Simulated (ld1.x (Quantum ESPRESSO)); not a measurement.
What the settings do to the ultrasoft potential of plutonium (Pu)

Base potential:

ld1.x (Quantum ESPRESSO) 7.5 input, shortened:

```
&input
   title='Pu', zed=94., rel=1, dft='PBESOL', iswitch=3,
   config='[Rn] 5f6 6d0 7s0 7p0'
 /
 &inputp
   pseudotype=3, tm=.true., lloc=-1, rcloc=1.00,
   nlcc=.true., rcore=1.05,
   which_augfun='PSQ', rmatch_augfun=1.15
 /
8
6S  1  0   2.00   0.00  1.80  2.35  0.0
7S  2  0   0.00   0.00  1.80  2.35  0.0
6P  2  1   6.00   0.00  2.55  2.90  0.0
7P  3  1   0.00   0.00  2.55  2.90  0.0
5D  3  2  10.00   0.00  1.10  1.25  0.0
6D  4  2   0.00   0.00  1.10  1.25  0.0
5F  4  3   6.00   0.00  1.30  1.80  0.0
5F  4  3   0.00   0.20  1.30  1.80  0.0
 &test
   configts(1)='5d10 5f6 6s2 6p6 6d0 7s0 7p0'
 /
```

All-electron outer shells of the reference configuration (PBEsol, scalar-relativistic, ld1.x):

```csv
shell,level (eV),outermost node (bohr),outermost maximum (bohr)
5s,-350.51,0.36,0.61
5p,-236.10,0.39,0.67
5d,-119.14,0.41,0.76
6s,-62.48,0.75,1.29
6p,-35.78,0.85,1.56
5f,-15.23,0.42,0.99
7s,-14.46,1.68,3.14
6d,-13.09,1.03,2.27
7p,-9.55,2.10,4.08
```

Cutoffs, loose and tight: the cutoffs (Ry, on a coarse ladder) from which the occupation-weighted sum of valence levels, in a spherical-Bessel basis at the reference potential, stays within 10 and 1 mRy of its value at 400 Ry. They do not see the model core or the augmentation charge, which bear on the density cutoff. Test errors are all-electron minus pseudo excitation energies from the reference, over the configurations 5d10 5f6 6s2 6p6 6d0 7s2 7p0; 5d10 5f6 6s2 6p6 6d0 7s1 7p0; 5d10 5f5 6s2 6p6 6d0 7s0 7p0; 5d10 5f6 6s2 6p5 6d0 7s2 7p0; 5d10 5f7 6s2 6p6 6d0 7s0 7p0; 5d10 5f5 6s2 6p6 6d1 7s1 7p0; 5d10 5f5 6s2 6p6 6d0 7s2 7p0. A dash means not determined; rows that change the core or the reference have their own tests. The largest error is taken over the tests solved by every variant that gives reliable tests at all: 5d10 5f6 6s2 6p5 6d0 7s2 7p0; 5d10 5f6 6s2 6p6 6d0 7s1 7p0; 5d10 5f6 6s2 6p6 6d0 7s2 7p0; 5d10 5f7 6s2 6p6 6d0 7s0 7p0.

A true bound ghost makes a file unfit for plane-wave use even where its test errors are small: the radial tests pick states by their node count and pass the ghost by. Where a test does run into it, the solver fails or the error is huge.

Cutoffs are not given where the Bessel-basis levels miss the radial ones by over 6 mRy, ghosts where they miss by over 20 mRy; a channel whose overlap is not positive is not tested.

A file whose overlap is not positive is unfit for use, and its test errors describe a broken file.

| change | outcome | bound ghosts | largest test error (meV) |
| --- | --- | --- | --- |
| base | generated, overlap not positive | s, f (p, d not tested, overlap not positive) | -2205 |
| waves 6p (bound): rcut 1.88, rcutus 2.00 bohr; 7p (bound): rcut 1.88, rcutus 2.00 bohr | generated, overlap not positive | p, s, f (d not tested, overlap not positive) | -66 |
| waves 6p (bound): rcut 2.20, rcutus 2.34 bohr; 7p (bound): rcut 2.20, rcutus 2.34 bohr | generated, overlap not positive | p, s, f (d not tested, overlap not positive) | -72 |
| waves 6p (bound): rcut 2.46, rcutus 2.60 bohr; 7p (bound): rcut 2.46, rcutus 2.60 bohr | generated, overlap not positive | s, f (p, d not tested, overlap not positive) | -103 |
| waves 6p (bound): rcut 2.55, rcutus 3.10 bohr; 7p (bound): rcut 2.55, rcutus 3.10 bohr | generated, overlap not positive | s, f (p, d not tested, overlap not positive) | -65 |
| waves 6p (bound): rcut 2.55, rcutus 3.44 bohr; 7p (bound): rcut 2.55, rcutus 3.44 bohr | generated, overlap not positive | p, s, f (d not tested, overlap not positive) | test run stopped at test 1 of 7 (negative rho) |
| waves 6p (bound): rcut 2.55, rcutus 4.02 bohr; 7p (bound): rcut 2.55, rcutus 4.02 bohr | generated, overlap not positive | p, s, f (d not tested, overlap not positive) | test run stopped at test 1 of 7 (negative rho) |
| waves 6p (bound): rcut 2.55, rcutus 4.32 bohr; 7p (bound): rcut 2.55, rcutus 4.32 bohr | generated, overlap not positive | p, s, f (d not tested, overlap not positive) | test run stopped at test 1 of 7 (negative rho) |

Reading the sweep of the p radius (base included, trends over the rows without a ghost): Bound ghosts are found at 2, 2.34, 2.6, 2.9, 3.1, 3.44, 4.02, 4.32 bohr. Every judged row has one, so this setting neither creates nor removes them.

Time and hardware: 8 timed runs behind this took 1.5 to 3 s of wall time each (median 2.8 s), on one thread (processor not recorded).
